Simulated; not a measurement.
Results of a calculation; reference values are marked as such.
Task: The francium ion Fr4+, configuration [Hg] 6p3 (the NIST ground configuration). Level of theory: Dirac Kohn-Sham, PBE, spin-unpolarised, spherical densities, finite nucleus; open shells fill j = l - 1/2 first; Fermi nuclear charge, rms radius 5.6951 fm (a radial shooting solver on a logarithmic mesh with Libxc functionals). Some entries of the table are withheld. Estimate them.

orbital,occ.,eigenvalue (eV),<r^2> (bohr^2)
1s1/2,2,-101141.1,0.0003058
2s1/2,2,-18518.36,(1)
2p1/2,2,-17836.99,(2)
2p3/2,4,-14928.21,(3)
3s1/2,2,-4597.279,0.02940
3p1/2,2,-4285.386,0.02654
3p3/2,4,-3625.377,0.03276
3d3/2,4,-3116.895,0.02477
3d5/2,6,-2979.337,0.02644
4s1/2,2,-1142.214,0.1385
4p1/2,2,-1003.695,0.1391
4p3/2,4,-836.7231,0.1683
4d3/2,4,-612.0521,0.1710
4d5/2,6,-580.9768,0.1806
4f5/2,6,-287.2984,0.1838
4f7/2,8,-279.6758,0.1890
5s1/2,2,-260.2182,0.6300
5p1/2,2,-209.2671,0.6992
5p3/2,4,-173.4348,0.8517
5d3/2,4,(4),1.162
5d5/2,6,(5),1.236
6s1/2,2,-65.1653,3.167
6p1/2,2,-51.1839,3.951
6p3/2,1,-45.2586,4.786

Result: 
(1) 2s1/2 <r^2> (bohr^2): 0.004546
(2) 2p1/2 <r^2> (bohr^2): 0.003165
(3) 2p3/2 <r^2> (bohr^2): 0.004337
(4) 5d3/2 eigenvalue (eV): -99.5993
(5) 5d5/2 eigenvalue (eV): -94.5782

The run behind this took 0.17 s (wall time) on one thread (processor not recorded).
